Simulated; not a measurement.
Species: the americium ion Am52+. Configuration: [Kr] 4d7. Method: Dirac Kohn-Sham, BLYP, spin-unpolarised, spherical densities, finite nucleus; open shells fill j = l - 1/2 first; Fermi nuclear charge, rms radius 5.9048 fm; computed with a radial shooting solver on a logarithmic mesh with Libxc functionals.

Normalised radial functions P(r) = r R(r) (large component), r in bohr:

r            4p1/2    4p3/2    5p1/2
0.0006021   0.0442   0.0031   0.0285
0.0007715   0.0549   0.0049   0.0355
0.0009966   0.0690   0.0078   0.0445
0.001287    0.0869   0.0125   0.0561
0.00165     0.1093   0.0195   0.0706
0.002131    0.1394   0.0308   0.0901
0.002753    0.1789   0.0482   0.1156
0.003528    0.2290   0.0739   0.1479
0.004557    0.2962   0.1136   0.1912
0.005839    0.3797   0.1697   0.2451
0.007543    0.4874   0.2518   0.3143
0.009744    0.6161   0.3641   0.3968
0.01249     0.7533   0.5034   0.4844
0.01613     0.8875   0.6713   0.5689
0.02067     0.9726   0.8335   0.6200
0.0267      0.9523   0.9489   0.6004
0.03449     0.7453   0.9285   0.4572
0.0442      0.3117   0.6875   0.1668
0.05709    -0.3498   0.1572  -0.2650
0.07375    -1.0383  -0.5759  -0.6904
0.0945     -1.3812  -1.1936  -0.8472
0.1221     -1.0195  -1.2834  -0.4950
0.1564      0.0825  -0.5430   0.3095
0.2021      1.4668   0.8283   1.0665
0.261       2.2158   1.9536   0.9325
0.3345      1.9148   2.0649  -0.2296
0.4321      1.0199   1.3040  -1.5086
0.5582      0.3186   0.4830  -1.6821
0.7153      0.0562   0.1023  -0.9484
0.9239      0.0043   0.0098  -0.2675
1.184       0.0001   0.0004  -0.0342
1.529       0.0000   0.0000  -0.0015

4p1/2: eigenvalue -3724.8 eV, 2 radial nodes at r = 0.0502, 0.154 bohr, <r> = 0.279 bohr, 90 % of the charge inside 0.401 bohr. 4p3/2: eigenvalue -3381.9 eV, 2 radial nodes at r = 0.0605, 0.174 bohr, <r> = 0.307 bohr, 90 % of the charge inside 0.438 bohr. 5p1/2 (empty): eigenvalue -2114.7 eV, 3 radial nodes at r = 0.0491, 0.143, 0.321 bohr, <r> = 0.495 bohr, 90 % of the charge inside 0.693 bohr.

Timing: the run behind this took 0.12 s of wall time on one thread (processor not recorded).
